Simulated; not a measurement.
Reaction (redistribution): `C[CH2][Al]([OH])[OH]` + `[CH3][In]([OH])[F]` → `C[CH2][Al]([CH3])[OH]` + `[OH][In]([OH])[F]`

Program: an electronic-structure code. Geometries: PBE0-D4/def2-TZVP. ΔE: electronic, gas phase. CCSD(T)/CBS is the MP2 limit (def2-TZVPP, def2-QZVPP) plus CCSD(T) − MP2 in def2-TZVPP, frozen cores. DFT in def2-TZVPP. B3LYP here is the variant with VWN-RPA as its local correlation; programs differ in this. def2 core potentials past Kr. For In outer-core shells are correlated without core-valence functions, which leaves a few kJ/mol of doubt a bond. One conformer a species, not always the lowest.

`C[CH2][Al]([OH])[OH]`:

Cartesian coordinates in Å:
```
C -0.896 0.409 1.496
C -0.500 0.782 0.067
Al 0.662 -0.493 -0.841
O 1.240 -0.301 -2.428
O 1.141 -1.896 -0.018
H -0.021 0.302 2.141
H -1.547 1.164 1.948
H -1.427 -0.545 1.531
H -1.396 0.922 -0.551
H -0.002 1.761 0.054
H 1.036 0.447 -2.985
H 1.709 -2.553 -0.417
```

`[CH3][In]([OH])[F]`:

Z-matrix (Å, degrees):
```
C
In 1 2.126
H 1 1.090 2 109.6
H 1 1.088 2 108.5 3 120.0
H 1 1.090 2 109.7 3 -119.9
O 2 1.973 1 135.6 3 61.7
F 2 1.952 1 118.5 3 -118.3
H 6 0.960 2 113.5 1 0.0
```

`C[CH2][Al]([CH3])[OH]`:

Cartesian coordinates in Å:
```
C -1.369 -0.706 1.199
C -1.298 -0.163 -0.229
Al 0.487 0.391 -0.830
C 2.080 0.312 0.285
O 0.706 0.986 -2.413
H -0.736 -1.589 1.327
H -1.027 0.032 1.930
H -2.385 -0.995 1.484
H -1.977 0.693 -0.339
H -1.683 -0.910 -0.936
H 1.972 0.939 1.177
H 2.970 0.647 -0.254
H 2.266 -0.705 0.645
H -0.006 1.069 -3.045
```

`[OH][In]([OH])[F]`:

```xyz
6

O     0.679   -1.436    0.642
In    0.135    0.274   -0.162
O    -1.683    0.993   -0.264
F     1.567    1.339   -0.925
H     1.629   -1.571    0.571
H    -2.327    0.402    0.137
```

```
             level  ΔE (kcal/mol)  difference from CCSD(T)/CBS
         r2SCAN-D4           27.7                         -0.4
            B97M-V           26.0                         -2.1
        r2SCAN0-D4           28.9                          0.8
          BHLYP-D4           29.4                          1.3
               PBE           26.3                         -1.8
            revPBE           25.7                         -2.4
             B3LYP           28.6                          0.5
RPA@PBE/def2-TZVPP           27.6                         -0.5
    MP2/def2-TZVPP           29.5                          1.4
SCS-MP2/def2-TZVPP           29.0                          0.9
       CCSD(T)/CBS           28.1                            0
```

Largest T1 diagnostic among the species: 0.017.

At CCSD(T), def2-SVP lies −1.5 kcal/mol from the extrapolated value and def2-TZVPP +0.4 kcal/mol. From PBE to PBE0 (25 % exact exchange), in def2-TZVPP and without D4, ΔE moves by +1.3 kcal/mol.

CCSD(T)/CBS has its own doubt, a few kJ/mol and more with outer-core shells, so smaller differences from it don't rank the levels.

Wall times of runs on species here (6 to 14 atoms): BHLYP-D4/def2-TZVPP single point (4 runs), 2.1 to 3.2 s each; r2SCAN-D4/def2-TZVPP single point (4 runs), 2.8 to 5.5 s each; CCSD(T)/def2-SVP single point (4 runs), 3.3 to 6 s each; B97M-V/def2-TZVPP single point (4 runs), 4.7 to 12 s each; PBE0-D4/def2-TZVP relaxation (4 runs), 18 to 63 s each; CCSD(T)/def2-TZVPP single point (4 runs), 63 s to 2.9 min each. They ran on 2 to 4 threads of Arm Neoverse V1 (where recorded). Some hosts were shared with other jobs. The program was a development build.
